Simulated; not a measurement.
Cf3+, configuration [Rn] 5f8 7p1 (not the ground configuration).

Calculated with a radial shooting solver on a logarithmic mesh with Libxc functionals: scalar-relativistic Kohn-Sham, LDA (Slater exchange, Perdew-Wang correlation), spin-polarised, spherical densities, point nucleus; open shells are filled with parallel spins first (spin-orbit coupling, left out, can overturn this in heavy ions).

Energy parts (eV):
| part | energy |
|---|---|
| total | -896005.52 |
| kinetic | 1087994.15 |
| electron-nucleus | -2296792.68 |
| Hartree | 326757.34 |
| exchange-correlation | -13964.33 |

Orbitals (lengths in bohr, moments of r in powers of bohr; r(90%) holds 90 % of the orbital's charge):
orbital  occ.  eigenvalue (eV)      <r>       <r^4>  r(90%)   <1/r>
1s up       1        -135775.8  0.01237   1.381e-07  0.0231   138.9
1s down     1        -135775.8  0.01237   1.381e-07  0.0231   138.9
2s up       1        -26052.68  0.05192  0.00001831  0.0814   32.73
2s down     1        -26052.62  0.05192  0.00001831  0.0814   32.73
2p up       3        -21100.83  0.04937  0.00001796  0.0809   26.20
2p down     3        -21100.77  0.04937  0.00001796  0.0809   26.20
3s up       1        -6737.645   0.1342   0.0006451   0.197   11.97
3s down     1        -6736.810   0.1342   0.0006450   0.197   11.97
3p up       3        -5385.034   0.1401   0.0008133   0.210   10.16
3p down     3        -5384.159   0.1401   0.0008132   0.210   10.16
3d up       5        -4332.333   0.1279   0.0006335   0.198   9.353
3d down     5        -4331.619   0.1279   0.0006334   0.198   9.354
4s up       1        -1806.480   0.2888     0.01263   0.413   5.243
4s down     1        -1805.858   0.2888     0.01263   0.413   5.242
4p up       3        -1366.285   0.3142     0.01823   0.453   4.518
4p down     3        -1365.706   0.3142     0.01821   0.453   4.518
4d up       5        -965.9112   0.3249     0.02247   0.479   4.078
4d down     5        -965.2731   0.3248     0.02243   0.479   4.079
4f up       7        -555.6904   0.3157     0.02340   0.485   3.741
4f down     7        -554.8078   0.3156     0.02332   0.485   3.742
5s up       1        -443.4497   0.5884      0.2090   0.829   2.417
5s down     1        -440.8109   0.5873      0.2075   0.827   2.423
5p up       3        -302.9836   0.6664      0.3528   0.946   2.058
5p down     3        -299.7347   0.6650      0.3502   0.944   2.064
5d up       5        -167.0367   0.7700      0.6762    1.12   1.729
5d down     5        -163.3434   0.7687      0.6747    1.12   1.734
6s up       1         -93.7863    1.265       4.514    1.79   1.051
6s down     1         -90.5824    1.275       4.677    1.81   1.041
6p up       3         -58.8304    1.551       10.56    2.22  0.8359
6p down     3         -56.4581    1.571       11.11    2.25  0.8228
5f up       7         -42.5732    1.078       3.606    1.68   1.217
5f down     1         -38.9878    1.095       3.990    1.73   1.205
7p up       1         -20.0283    3.570       274.2    5.00  0.3529
7p down     0         -18.7807    3.636       300.1    5.13  0.3477

The highest occupied level is 7p up at -20.028 eV. Summed over all electrons, <r^2> = 59.75 bohr^2, which gives a Langevin (diamagnetic) susceptibility term of -47.3 x 10^-6 cm^3/mol.

Time and hardware: the calculation behind this took 0.55 s on one thread (processor not recorded).
